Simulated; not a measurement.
Start from `O=CB(O)O` and change one atom or group to get `NB(O)O`.

PBE0-D4/def2-TZVP geometries, multiplicity 1. Each molecule was computed in one conformer, which needn't be the lowest.

| property | `O=CB(O)O` |
| --- | --- |
| LUMO energy (PBE0/def2-TZVPP) / eV | -1.99 |
| HOMO–LUMO gap (PBE0/def2-TZVPP) / eV | 5.47 |
| HOMO energy (ωB97M-V/def2-TZVPP) / eV | -9.85 |
| HOMO–LUMO gap (B3LYP/def2-TZVPP) / eV | 4.99 |
| zero-point energy (PBE0-D4/def2-TZVP) / kJ/mol | 140.3 |
| size of the dipole moment (ωB97M-V/def2-TZVPP) / D | 1.66 |

Q: What does the change do to each property? (An estimate is asked.)

A: Computed: 
```tsv
property	`NB(O)O`	shift
LUMO energy (PBE0/def2-TZVPP) / eV	0.57	2.56
HOMO–LUMO gap (PBE0/def2-TZVPP) / eV	8.17	2.70
HOMO energy (ωB97M-V/def2-TZVPP) / eV	-10.01	-0.16
HOMO–LUMO gap (B3LYP/def2-TZVPP) / eV	7.52	2.53
zero-point energy (PBE0-D4/def2-TZVP) / kJ/mol	159.5	19.2
size of the dipole moment (ωB97M-V/def2-TZVPP) / D	1.99	0.33
```

With PBE0 the HOMO falls by 0.13 eV and the LUMO rises by 2.56 eV, so the gap widens by about 2.69 eV. PBE moves the HOMO by -0.23 eV and ωB97M-V by -0.16 eV. Dipoles are sizes alone; their direction can turn.

B3LYP here is the variant with VWN-RPA as its local correlation; programs differ in this.

Positive LUMOs are unbound, so they and the gaps depend on the basis.

Wall-clock times of runs on species here (8 atoms): PBE0-D4/def2-TZVPP single point (2 runs), 1.8 to 2.5 s each; B97M-V/def2-TZVPP single point (2 runs), 4.3 to 6.5 s each; PBE0-D4/def2-TZVP relaxation (2 runs), 15 to 25 s each; PBE0-D4/def2-TZVP vibrational analysis (2 runs), 63 s to 2.7 min each. They ran on 2 threads of Intel Xeon 6975P-C (where recorded). Some hosts were shared, so the times are rough. The program was a development build.
